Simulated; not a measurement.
# Which isomer of CH4NSn+ gives these data?

These gas-phase data were calculated for one isomer of CH4NSn+ at PBE0-D3(BJ)/def2-SVP (harmonic, unscaled wavenumbers; equilibrium rotational constants with average atomic masses):

```
rotational constants            : 42.7, 2.709, 2.547 GHz
all wavenumbers above 1500 cm⁻¹ : 3517, 3249, 3126, 1784, 1730
```

Candidates:

(1) `C=[NH+][SnH]`, a singlet
(2) `C[NH+]=[Sn]`, a singlet

Question: Assign the data to one candidate and say why.

Answer: Candidate (1). The band at 1784 cm⁻¹ lies where the Sn–H stretch is expected; (2) has no mode between 1650 and 2000 cm⁻¹.

The same quantities for all candidates:

```
     rotational constants (GHz)   wavenumbers above 1500 cm⁻¹  E above the lowest, PBE0-D3(BJ)/def2-SVP (kcal/mol)
(1)          42.7, 2.709, 2.547  3517, 3249, 3126, 1784, 1730                                                 10.4
(2)         45.82, 2.977, 2.846        3539, 3162, 3149, 3051                                                  0.0
```

Each candidate is one conformer. Atoms past krypton carry core potentials. Programs: an electronic-structure code.

Timing: 4 timed runs behind this (inputs of 7 atoms) took 25 s to 4 min of wall time each, on one thread of Intel Xeon at 2.5 GHz (Skylake/Cascade Lake). Launch command: `dft run input.yaml --threads 1 --pin off --max-ram 2610MiB --events-out events.jsonl --progress --plain --runs-dir runs`. The hosts were shared, and the program was a development build.
